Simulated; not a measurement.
Reactions of C3H7NSi, SMILES `C[SiH2]C1C=N1`.

Gas-phase electronic energies from the program, PBE0-D4/def2-TZVP geometries. CBS: MP2 limit from def2 TZ/QZ plus the TZ coupled-cluster correction, frozen cores. This one scheme is used for every species. DFT in def2-TZVPP. For Ge outer-core shells are correlated without core-valence functions, which leaves a few kJ/mol of doubt a bond. Scalar relativity is left out up to krypton. One conformer a species, not always the lowest.

```tsv
reaction	CCSD(T)/CBS(def2) (kcal/mol)
`C[SiH2]C1C=N1` + `OC(F)(F)F` → `C[SiH2]OC(F)(F)F` + `C1=NC1`	-24.2
`C[SiH2]C1C=N1` → `NC1=C[SiH2]C1`	?
`C[SiH2]C1C=N1` + `C[NH][GeH2][F]` → `C[SiH2][GeH2][F]` + `CNC1C=N1`	9.5
`C[SiH2]C1C=N1` + `C=NC(=N)O` → `C=N/C(O)=N\C` + `[SiH3]C1C=N1`	?
`C[SiH2]C1C=N1` + `CN[SiH3]` → `C[SiH2]N(C)[SiH3]` + `C1=NC1`	-15.6
`C[SiH2]C1C=N1` + `[SiH3]Cl` → `C[SiH2]Cl` + `[SiH3]C1C=N1`	-1.3
`C[SiH2]C1C=N1` + `OB(O)O` → `C[SiH2]OB(O)O` + `C1=NC1`	-24.7
`C[SiH2]C1C=N1` → `C=C[SiH2]C=N`	-15.1
`C[SiH2]C1C=N1` + `C=C=CO` → `C=C=COC` + `[SiH3]C1C=N1`	19.9
`C[SiH2]C1C=N1` + `C=N` → `C=NC1C=N1` + `C[SiH3]`	?
```

**Question.** Fill in the missing values. (Estimate.)

**Answer.** The calculation gave: `C[SiH2]C1C=N1` → `NC1=C[SiH2]C1`: -29.3 kcal/mol; `C[SiH2]C1C=N1` + `C=NC(=N)O` → `C=N/C(O)=N\C` + `[SiH3]C1C=N1`: +17.8 kcal/mol; `C[SiH2]C1C=N1` + `C=N` → `C=NC1C=N1` + `C[SiH3]`: +5.0 kcal/mol.

Largest T1 diagnostic: 0.015, for `C=NC(=N)O`.

Wall times of runs on species here (5 to 16 atoms): PBE0-D4/def2-TZVPP single point (23 runs), 0.7 to 9.5 s each on 2 to 4 threads, plus one NVIDIA H100 GPU for 3 of the runs; PBE0-D4/def2-TZVP vibrational analysis (17 runs), 11 s to 3 min each on 2 to 4 threads, plus one NVIDIA H100 GPU for one of the runs. They ran on various AMD EPYC and Arm Neoverse processors (where recorded). Some hosts and some GPUs were shared with other jobs. The program was a development build.
